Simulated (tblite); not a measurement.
Method: GFN2-xTB as coded in tblite; computed harmonic values from a numerical Hessian at the method's own geometry, unscaled. The method is semi-empirical: single wavenumbers can be off by several per cent or more. Modes of hydrogen on silicon can be 10 to 20 % off. One conformer each. Open shells enter through the occupations alone, without spin polarisation, and single modes of such species can be off by tens of per cent. Thermal functions are those of the rigid rotor and harmonic oscillator, without mixing of conformers.

Problem. Order these by their zero-point energy, highest first (kJ/mol).
A. `[CH+]=[C][SiH2][C@H](F)[SiH3]` [radical]
B. `[C](=[CH+])CC#C/C=C/C=C` [radical]
C. `N#C/C=[C]\OCC#N` [radical]
D. `[C@@H]1([SiH2]C=C1)[SiH2]` [radical]
E. `CCCC(C)(C)F`

Solution. E (467.6), B (331.9), D (206.2), A (196.5), C (175.1).

| SMILES | atoms | mass (u) | symmetry number | modes under 300 cm⁻¹ | ZPE (kJ/mol) | S translation (J/(mol K)) | S rotation | S vibration | S spin | S | Cp |
| --- | --- | --- | --- | --- | --- | --- | --- | --- | --- | --- | --- |
| CCCC(C)(C)F | 20 | 104.10 | 1 | 6 | 467.6 | 177.5 | 123.6 | 178.8 | 0.0 | 480.0 | 224.8 |
| [CH+]=[C]CC#C/C=C/C=C | 17 | 116.06 | 1 | 9 | 331.9 | 178.9 | 132.1 | 213.8 | 5.8 | 530.5 | 228.7 |
| [SiH2][C@@H]1C=C[SiH2]1 | 12 | 99.01 | 1 | 3 | 206.2 | 176.9 | 119.3 | 124.3 | 5.8 | 426.3 | 169.5 |
| [CH+]=[C][SiH2][C@H](F)[SiH3] | 13 | 118.01 | 1 | 8 | 196.5 | 179.1 | 125.6 | 206.1 | 5.8 | 516.6 | 204.8 |
| N#C/C=[C]\OCC#N | 11 | 107.02 | 1 | 5 | 175.1 | 177.9 | 124.7 | 152.2 | 5.8 | 460.5 | 161.5 |

Entropies and Cp are for 500 K and 1 bar.

Timing: 5 timed runs behind this (GFN2-xTB harmonic vibrations; inputs of 11 to 20 atoms) needed 0.19 to 0.6 s of wall time each (median 0.53 s), on one thread of various Arm Neoverse and Intel Xeon processors. The hosts were shared with other jobs, which can slow a run.
